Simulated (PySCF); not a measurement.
**Ionising KAt**

RHF-SCS-MP2; PySCF, scalar-relativistic core potentials, basis sets K def2-SVP, At def2-SVP with ECP60. Neutral (RHF): singlet (closed shell), Re = 3.218 Å, ωe = 162 cm⁻¹, De = 2.97 eV.

KAt⁺ (UHF): doublet (π ↑), Re = 3.798 Å, ωe = 71.3 cm⁻¹. The energies at the minima are -860.66407 hartree for KAt and -860.41540 for KAt⁺.

(1) Work out the adiabatic ionisation energy, without and with harmonic zero-point energies (1 hartree = 27.2114 eV, 1 eV = 8065.5 cm⁻¹), and the change of the bond length.

Correlated steps freeze 9 core orbitals. Correlated levels converge slowly with the basis: in double zeta they bind strong bonds too weakly, by up to about 1 eV, and carry superposition errors of some tenths. Spin–orbit coupling is left out, which matters for elements this heavy, above all for dissociation energies. Where the molecule has an RHF reference, its open-shell atoms are computed with UHF. States were picked by a PBE0 search and need not be the measured ground states.

Neutral and ion stand on different kinds of reference determinant, which adds to the error of the difference.

Answers

(1) At SCS-MP2: 0.24867 hartree = 6.767 eV between the minima; the zero-point term (71.3 − 162.0)/2 cm⁻¹ = -0.006 eV makes it 6.761 eV. Re changes by +58.0 pm against the neutral. The electron leaves a π orbital, and the ion is left as a loose complex of an ion and an atom.
